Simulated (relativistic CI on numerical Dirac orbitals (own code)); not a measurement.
Sensitivity of the levels of Db³⁶⁺ to α and to the nuclear radius

Computed by Dirac-Coulomb-Breit CI, separate exchange-only KLI orbitals for each configuration, derivatives by finite differences, unscaled Slater integrals, QED left out (own radial code, finite nucleus).

Configuration list (outside the closed core [Kr] 4d10 4f14): 5s2 5p6 5d, 5s2 5p6 5f, 5s2 5p5 5d2, 5s2 5p6 6s, 5s2 5p5 5d 5f, 5s 5p6 5d2, 5s2 5p6 6p. Double excitations out of closed p, d and f shells are left out; levels of such configurations are missing from the list, as are those of other unlisted configurations, and high levels can miss mixing partners.

With x = (α/α₀)² − 1 an excitation energy changes as ω = ω₀ + qx; K = 2q/ω₀ is the relative enhancement. Terms are leading LS components, so labels can repeat. The field-shift factor is F = δν/δ⟨r²⟩ for the transition from the lowest level.

Lowest level 5s2 5p6 5d 2D_3/2.

| Level | ω₀ (cm⁻¹) | q (cm⁻¹) | K | F (GHz/fm²) |
| --- | --- | --- | --- | --- |
| 5s2 5p6 5d 2D_5/2 | 223787 | 228300 | 2.04 | 51.9 |
| 5s2 5p5 5d2 4D°_3/2 | 1133871 | 70750 | 0.125 | 129 |
| 5s2 5p5 5d2 4D°_1/2 | 1141203 | 83100 | 0.146 | 132 |
| 5s2 5p5 5d2 4F°_5/2 | 1158293 | 74610 | 0.129 | 131 |
| 5s2 5p5 5d2 2G°_7/2 | 1168545 | 69560 | 0.119 | 130 |
| 5s2 5p5 5d2 2P°_3/2 | 1217648 | 78470 | 0.129 | 134 |
| 5s2 5p5 5d2 4D°_5/2 | 1339240 | 296300 | 0.442 | 180 |
| 5s2 5p5 5d2 4G°_9/2 | 1361579 | 296900 | 0.436 | 181 |
| 5s2 5p5 5d2 4F°_7/2 | 1364880 | 300700 | 0.441 | 183 |
| 5s2 5p5 5d2 4D°_3/2 | 1376961 | 302500 | 0.439 | 180 |
| 5s2 5p5 5d2 4P°_5/2 | 1379912 | 301000 | 0.436 | 182 |
| 5s2 5p5 5d2 2H°_11/2 | 1390020 | 298700 | 0.43 | 184 |
| 5s2 5p5 5d2 2G°_7/2 | 1393159 | 297100 | 0.426 | 182 |

At this charge energies of transitions that change n are usually good to better than 1 %, and those within a shell (Δn = 0) to a few per cent.
